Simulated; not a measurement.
Input (RI-MP2/def2-QZVPPD): A basis named .json is the Basis Set Exchange file of that set.

Input:
```yaml
crystal:
  periodic: [false, false, false]
  atoms:
    - {symbol: Cu, position_ang: [-0.00000000, -0.00000000, -0.41954120]}
    - {symbol: F, position_ang: [0.00000000, 0.00000000, 1.35185499]}
basis:
  gaussian:
    orbitals: def2-QZVPPD.json
    fitting: {mean_field: def2-universal-jkfit, correlation: def2-QZVPPD-RIFIT.json}
magnetization: {spin_polarized: false}
correlation: {method: mp2, electrons: outside_noble_gas}
```

Output:

```
WARN dft: RAYON_NUM_THREADS=1 ignored (pool sized by the plan → 1); use --threads N
Functional definition: HF
integrals: 0.10 GiB planned
341 factors; integrals over basis functions are off by at most 1.4e0 eV
473 factors; integrals over basis functions are off by at most 7.1e-1 eV
mean field: 0.35 GiB planned
mean field evaluation 1: about -47301.4853 eV, gradient 6.9e1 eV
mean field evaluation 2: about -47298.8260 eV, gradient 1.0e2 eV
mean field evaluation 4: about -47306.0254 eV, gradient 2.4e0 eV
mean field evaluation 8: about -47306.0396 eV, gradient 1.9e-6 eV
mean field -47306.03960563 eV, -1738.4648903215 hartree, gradient 1.9e-6 eV, S^2 0.000000; 0 other end points of the search recorded, 0 dependent functions left out
10 core orbitals not correlated
reference -47306.03960563 eV, -1738.4648903215 hartree; 9, 9 occupied and 147, 147 virtual orbitals, 473 factors
second order -22.14213191 eV of doubles, -0.00000000 eV of singles
Total energy: -47328.18173754 eV, -1739.2785986608 hartree
```
